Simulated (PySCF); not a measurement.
A GIAO shielding run with PySCF 2.14 (density fitting, non-relativistic, gas phase) on `[SiH3]C#Cc1cc[n-]c1`, [C₆H₆NSi]-:

```
$ OMP_NUM_THREADS=1 python probes_run.py task.json out

{"job": {"kind": "nmr", "xc": "PBE0", "basis": "pcSseg-1"}, "charge": -1, "multiplicity": 1}
Si     3.446499     0.329708    -0.012742
C      1.657502     0.164006     0.182457
C      0.444095     0.066373     0.305013
C     -0.923089    -0.046721     0.459075
C     -1.851111    -0.706993    -0.391669
C     -3.079109    -0.529785     0.196837
N     -3.001182     0.188169     1.347828
C     -1.712486     0.476088     1.502775
H      3.864375     1.611718    -0.632407
H      4.167977     0.257398     1.279216
H      4.010808    -0.736757    -0.871857
H     -1.621226    -1.233560    -1.305744
H     -4.038417    -0.889449    -0.151821
H     -1.365313     1.049333     2.350898
```

Hardware: 1 thread of an Arm Neoverse V1, shared host. The job also computes population analyses, field gradients, ring-centre shieldings.

(1) How large is the calculation?

(2) How long does it take, and how much memory does it need?

Results:

(1) 64 electrons, 173 basis functions and 911 auxiliary functions.

(2) 23 s of wall time, with 15 SCF cycles and 5 response iterations; peak memory 0.77 GiB. Times on a shared host scatter by some tens of per cent.
